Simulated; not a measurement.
Program: an electronic-structure code.

Input:

```yaml
crystal:
  periodic: [false, false, false]
  atoms:
    - { symbol: In, position_ang: [0.036621, -0.480189, -0.329882] }
    - { symbol: "N", position_ang: [1.220474, 0.878424, 0.662416] }
    - { symbol: C, position_ang: [-0.61258, -2.174313, 0.883223] }
    - { symbol: C, position_ang: [-0.452226, 0.075053, -2.383228] }
    - { symbol: H, position_ang: [0.206996, 2.851938, 1.98735] }
    - { symbol: H, position_ang: [0.002355, 3.461772, 2.400615] }
    - { symbol: H, position_ang: [1.721297, 1.6242, 0.18547] }
    - { symbol: H, position_ang: [1.680078, 0.667969, 1.544727] }
    - { symbol: H, position_ang: [-0.053419, -2.206288, 1.829837] }
    - { symbol: H, position_ang: [-0.458029, -3.118972, 0.33969] }
    - { symbol: H, position_ang: [-1.686706, -2.078308, 1.107451] }
    - { symbol: H, position_ang: [0.065657, -0.598324, -3.084158] }
    - { symbol: H, position_ang: [-0.135508, 1.108931, -2.584325] }
    - { symbol: H, position_ang: [-1.535111, -0.011993, -2.558986] }
basis:
  gaussian: { orbitals: def2-SVP }
hamiltonian:
  xc: b3lyp
neb:
  order_check: false
  images: 7
  f_tol: 0.05
  max_iterations: 8
  max_displacement: 0.02
  optimiser: fire
  final_atoms:
    - { symbol: In, position_ang: [-0.77924771, 0.25341572, 0.14672761] }
    - { symbol: "N", position_ang: [1.48257059, 1.02128241, 0.76586123] }
    - { symbol: C, position_ang: [-0.64634438, -1.74092872, 1.08045461] }
    - { symbol: C, position_ang: [-0.52662529, 0.4291305, -2.03775312] }
    - { symbol: H, position_ang: [1.43411615, 1.8763163, 1.32262482] }
    - { symbol: H, position_ang: [-1.62022028, 1.53792671, 1.01051752] }
    - { symbol: H, position_ang: [2.05323459, 1.22345288, -0.05710933] }
    - { symbol: H, position_ang: [1.98145018, 0.32284813, 1.32008939] }
    - { symbol: H, position_ang: [-0.35828099, -1.66851543, 2.14254138] }
    - { symbol: H, position_ang: [0.08306716, -2.3822177, 0.55838446] }
    - { symbol: H, position_ang: [-1.62697016, -2.24358489, 1.03656489] }
    - { symbol: H, position_ang: [0.25596066, -0.25346956, -2.40706975] }
    - { symbol: H, position_ang: [-0.26597165, 1.4584168, -2.33263902] }
    - { symbol: H, position_ang: [-1.46683987, 0.16582685, -2.5489947] }
  initial_path:
    images:
      - { positions_ang: [[0.036621, -0.480189, -0.329882], [1.220474, 0.878424, 0.662416], [-0.61258, -2.174313, 0.883223], [-0.452226, 0.075053, -2.383228], [0.206996, 2.851938, 1.98735], [0.002355, 3.461772, 2.400615], [1.721297, 1.6242, 0.18547], [1.680078, 0.667969, 1.544727], [-0.053419, -2.206288, 1.829837], [-0.458029, -3.118972, 0.33969], [-1.686706, -2.078308, 1.107451], [0.065657, -0.598324, -3.084158], [-0.135508, 1.108931, -2.584325], [-1.535111, -0.011993, -2.558986]] }
      - { positions_ang: [[-0.04465742, -0.39264514, -0.27019326], [1.30771087, 0.95948095, 0.71929465], [-0.6483535, -2.1254783, 0.9416344], [-0.46103967, 0.14011133, -2.35931345], [0.2425092, 2.56254045, 1.78365956], [-0.15691494, 3.03253332, 2.09136352], [1.83114246, 1.67166839, 0.22308384], [1.79028887, 0.72871224, 1.58095987], [-0.02181441, -2.20144786, 1.81957315], [-0.56864698, -3.04279817, 0.36332539], [-1.68055029, -2.01197208, 1.25415609], [0.15108762, -0.45259912, -3.01288131], [-0.24901009, 1.18399618, -2.54290444], [-1.49185272, -0.05220217, -2.59155802]] }
      - { positions_ang: [[-0.12593583, -0.30510128, -0.21050451], [1.39494773, 1.04053789, 0.7761733], [-0.68412699, -2.0766436, 1.0000458], [-0.46985335, 0.20516967, -2.3353989], [0.27802241, 2.27314289, 1.57996911], [-0.31618487, 2.60329463, 1.78211204], [1.94098791, 1.71913677, 0.26069769], [1.90049975, 0.78945547, 1.61719275], [0.00979018, -2.19660772, 1.8093093], [-0.67926497, -2.96662433, 0.38696078], [-1.67439459, -1.94563617, 1.40086117], [0.23651825, -0.30687424, -2.94160461], [-0.36251217, 1.25906136, -2.50148389], [-1.44859445, -0.09241134, -2.62413004]] }
      - { positions_ang: [[-0.20721425, -0.21755742, -0.15081577], [1.4821846, 1.12159484, 0.83305195], [-0.71990049, -2.0278089, 1.05845721], [-0.47866702, 0.270228, -2.31148435], [0.31353561, 1.98374534, 1.37627867], [-0.47545481, 2.17405595, 1.47286056], [2.05083337, 1.76660516, 0.29831153], [2.01071062, 0.85019871, 1.65342562], [0.04139477, -2.19176758, 1.79904546], [-0.78988295, -2.8904505, 0.41059616], [-1.66823888, -1.87930025, 1.54756626], [0.32194887, -0.16114936, -2.87032792], [-0.47601426, 1.33412654, -2.46006333], [-1.40533617, -0.13262051, -2.65670206]] }
      - { positions_ang: [[-0.28849267, -0.13001356, -0.09112703], [1.56942146, 1.20265178, 0.8899306], [-0.75567399, -1.9789742, 1.11686861], [-0.4874807, 0.33528633, -2.28756979], [0.34904881, 1.69434778, 1.17258823], [-0.63472474, 1.74481726, 1.16360908], [2.16067882, 1.81407354, 0.33592538], [2.12092149, 0.91094195, 1.6896585], [0.07299936, -2.18692745, 1.78878161], [-0.90050094, -2.81427667, 0.43423155], [-1.66208318, -1.81296433, 1.69427135], [0.40737949, -0.01542449, -2.79905123], [-0.58951634, 1.40919172, -2.41864278], [-1.36207789, -0.17282968, -2.68927407]] }
      - { positions_ang: [[-0.41118143, -0.03415624, -0.03166337], [1.54770874, 1.15730944, 0.85891326], [-0.72834159, -1.91946283, 1.10776511], [-0.49726684, 0.35874738, -2.22511563], [0.62031565, 1.73983991, 1.21009738], [-0.88109863, 1.69309462, 1.12533619], [2.13381776, 1.66641838, 0.2376667], [2.08605367, 0.76391849, 1.59726622], [-0.03482073, -2.05732444, 1.87722155], [-0.65460891, -2.70626193, 0.46526978], [-1.65330492, -1.92061947, 1.52984473], [0.36952479, -0.07493576, -2.70105586], [-0.50863017, 1.42149799, -2.39714184], [-1.38826839, -0.08816554, -2.65420423]] }
      - { positions_ang: [[-0.53387019, 0.06170108, 0.02780029], [1.52599602, 1.1119671, 0.82789592], [-0.70100918, -1.85995146, 1.09866161], [-0.50705299, 0.38220842, -2.16266146], [0.89158248, 1.78533204, 1.24760653], [-1.12747251, 1.64137199, 1.0870633], [2.10695671, 1.51876321, 0.13940803], [2.05118584, 0.61689504, 1.50487394], [-0.14264082, -1.92772144, 1.96566149], [-0.40871689, -2.59824718, 0.496308], [-1.64452667, -2.02827461, 1.36541812], [0.33167008, -0.13444702, -2.60306049], [-0.427744, 1.43380426, -2.3756409], [-1.41445888, -0.00350141, -2.61913439]] }
      - { positions_ang: [[-0.65655895, 0.1575584, 0.08726395], [1.5042833, 1.06662475, 0.79687857], [-0.67367678, -1.80044009, 1.08955811], [-0.51683914, 0.40566946, -2.10020729], [1.16284931, 1.83082417, 1.28511567], [-1.37384639, 1.58964935, 1.04879041], [2.08009565, 1.37110804, 0.04114935], [2.01631801, 0.46987159, 1.41248167], [-0.2504609, -1.79811843, 2.05410144], [-0.16282486, -2.49023244, 0.52734623], [-1.63574842, -2.13592975, 1.20099151], [0.29381537, -0.19395829, -2.50506512], [-0.34685783, 1.44611053, -2.35413996], [-1.44064937, 0.08116272, -2.58406454]] }
      - { positions_ang: [[-0.77924771, 0.25341572, 0.14672761], [1.48257059, 1.02128241, 0.76586123], [-0.64634438, -1.74092872, 1.08045461], [-0.52662529, 0.4291305, -2.03775312], [1.43411615, 1.8763163, 1.32262482], [-1.62022028, 1.53792671, 1.01051752], [2.05323459, 1.22345288, -0.05710933], [1.98145018, 0.32284813, 1.32008939], [-0.35828099, -1.66851543, 2.14254138], [0.08306716, -2.3822177, 0.55838446], [-1.62697016, -2.24358489, 1.03656489], [0.25596066, -0.25346956, -2.40706975], [-0.26597165, 1.4584168, -2.33263902], [-1.46683987, 0.16582685, -2.5489947]] }
  spring: -5.0
```

Command:

```bash
$ dft run input.yaml --threads 2 --pin off --max-ram 3072MiB --backend cpu --events-out ev --progress --plain --runs-dir out
```

Problem. What happens when this is run?

Solution. The input was rejected before any iteration.

```
Error: invalid value for `neb.spring`: must be finite and > 0; got -5 eV/Å²
```

The B3LYP/def2-SVP path search behind this (14 atoms in its input) lasted 0.03 s of wall time on 2 threads of Intel Xeon at 2.8 GHz (Skylake/Cascade Lake). The host was shared, and the program was a development build.
